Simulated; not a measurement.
The numbers below are computed, except where a source is named.
All-electron atom: U6+ in [Xe] 4f14 5d9 5f1 6s2 6p6 (not the ground configuration).

Level of theory: scalar-relativistic Kohn-Sham, LDA (Slater exchange, Perdew-Wang correlation), spin-polarised, spherical densities, finite nucleus; open shells are filled with parallel spins first (spin-orbit coupling, left out, can overturn this in heavy ions); Fermi nuclear charge, rms radius 5.8571 fm (a radial shooting solver on a logarithmic mesh with Libxc functionals).

Energy parts (hartree):
| part | energy |
|---|---|
| total | -27937.1299 |
| kinetic | 32800.5802 |
| electron-nucleus | -70435.2665 |
| Hartree | 10152.3340 |
| exchange-correlation | -454.7776 |

Orbitals (lengths in bohr, moments of r in powers of bohr; r(max) is where P^2 peaks; r(90%) holds 90 % of the orbital's charge):
1s up: occ. 1; eigenvalue (hartree) -4259.820; <r^4> 1.965e-07; r(max) 0.008138; r(90%) 0.0253; <r> 0.01367
1s down: occ. 1; eigenvalue (hartree) -4259.819; <r^4> 1.965e-07; r(max) 0.008138; r(90%) 0.0253; <r> 0.01367
2s up: occ. 1; eigenvalue (hartree) -799.1132; <r^4> 0.00002691; r(max) 0.04835; r(90%) 0.0896; <r> 0.05737
2s down: occ. 1; eigenvalue (hartree) -799.1054; <r^4> 0.00002690; r(max) 0.04835; r(90%) 0.0896; <r> 0.05737
2p up: occ. 3; eigenvalue (hartree) -665.2314; <r^4> 0.00002443; r(max) 0.04128; r(90%) 0.0874; <r> 0.05341
2p down: occ. 3; eigenvalue (hartree) -665.2245; <r^4> 0.00002443; r(max) 0.04128; r(90%) 0.0874; <r> 0.05341
3s up: occ. 1; eigenvalue (hartree) -204.0333; <r^4> 0.0009492; r(max) 0.1368; r(90%) 0.217; <r> 0.1480
3s down: occ. 1; eigenvalue (hartree) -204.0246; <r^4> 0.0009492; r(max) 0.1368; r(90%) 0.217; <r> 0.1480
3p up: occ. 3; eigenvalue (hartree) -166.8452; <r^4> 0.001129; r(max) 0.1395; r(90%) 0.228; <r> 0.1521
3p down: occ. 3; eigenvalue (hartree) -166.8362; <r^4> 0.001129; r(max) 0.1395; r(90%) 0.228; <r> 0.1521
3d up: occ. 5; eigenvalue (hartree) -134.4007; <r^4> 0.0008715; r(max) 0.1140; r(90%) 0.214; <r> 0.1384
3d down: occ. 5; eigenvalue (hartree) -134.3909; <r^4> 0.0008715; r(max) 0.1140; r(90%) 0.214; <r> 0.1384
4s up: occ. 1; eigenvalue (hartree) -54.18658; <r^4> 0.01920; r(max) 0.3046; r(90%) 0.458; <r> 0.3205
4s down: occ. 1; eigenvalue (hartree) -54.17561; <r^4> 0.01920; r(max) 0.3046; r(90%) 0.458; <r> 0.3205
4p up: occ. 3; eigenvalue (hartree) -42.02352; <r^4> 0.02663; r(max) 0.3255; r(90%) 0.498; <r> 0.3451
4p down: occ. 3; eigenvalue (hartree) -42.01280; <r^4> 0.02662; r(max) 0.3255; r(90%) 0.498; <r> 0.3451
4d up: occ. 5; eigenvalue (hartree) -29.73814; <r^4> 0.03345; r(max) 0.3285; r(90%) 0.530; <r> 0.3580
4d down: occ. 5; eigenvalue (hartree) -29.72597; <r^4> 0.03341; r(max) 0.3285; r(90%) 0.529; <r> 0.3580
4f up: occ. 7; eigenvalue (hartree) -16.71022; <r^4> 0.03847; r(max) 0.2850; r(90%) 0.549; <r> 0.3542
4f down: occ. 7; eigenvalue (hartree) -16.69609; <r^4> 0.03835; r(max) 0.2850; r(90%) 0.549; <r> 0.3541
5s up: occ. 1; eigenvalue (hartree) -14.32576; <r^4> 0.3396; r(max) 0.6320; r(90%) 0.937; <r> 0.6644
5s down: occ. 1; eigenvalue (hartree) -14.27868; <r^4> 0.3387; r(max) 0.6316; r(90%) 0.936; <r> 0.6638
5p up: occ. 3; eigenvalue (hartree) -10.52043; <r^4> 0.5501; r(max) 0.7013; r(90%) 1.06; <r> 0.7453
5p down: occ. 3; eigenvalue (hartree) -10.46628; <r^4> 0.5494; r(max) 0.7007; r(90%) 1.06; <r> 0.7448
5d up: occ. 5; eigenvalue (hartree) -6.48184; <r^4> 1.064; r(max) 0.7900; r(90%) 1.25; <r> 0.8650
5d down: occ. 4; eigenvalue (hartree) -6.42459; <r^4> 1.068; r(max) 0.7893; r(90%) 1.25; <r> 0.8653
5f up: occ. 1; eigenvalue (hartree) -2.73283; <r^4> 4.464; r(max) 0.9903; r(90%) 1.80; <r> 1.185
5f down: occ. 0; eigenvalue (hartree) -2.68511; <r^4> 4.633; r(max) 0.9928; r(90%) 1.82; <r> 1.193
6s up: occ. 1; eigenvalue (hartree) -4.27779; <r^4> 6.231; r(max) 1.304; r(90%) 1.94; <r> 1.382
6s down: occ. 1; eigenvalue (hartree) -4.24287; <r^4> 6.322; r(max) 1.307; r(90%) 1.95; <r> 1.387
6p up: occ. 3; eigenvalue (hartree) -3.21127; <r^4> 11.73; r(max) 1.512; r(90%) 2.27; <r> 1.615
6p down: occ. 3; eigenvalue (hartree) -3.18669; <r^4> 11.93; r(max) 1.517; r(90%) 2.28; <r> 1.622

The highest occupied level is 5f up at -74.364 eV. Summed over all electrons, <r^2> = 40.75 bohr^2, which gives a Langevin (diamagnetic) susceptibility term of -32.3 x 10^-6 cm^3/mol. Spin moment in Bohr magnetons: 2. The electron density at the nucleus is 6.736e+06 e/bohr^3 (large components only). The spin density at the nucleus is -5.08 e/bohr^3 (1s -0.81, 2s -3.75, 3s -2.26, 4s 3.51, 5s -21.68, 6s 19.90). The density falls to 0.001 e/bohr^3 at r = 3.18 bohr.

Timing: the calculation behind this took 0.43 s of wall time on one thread (processor not recorded).
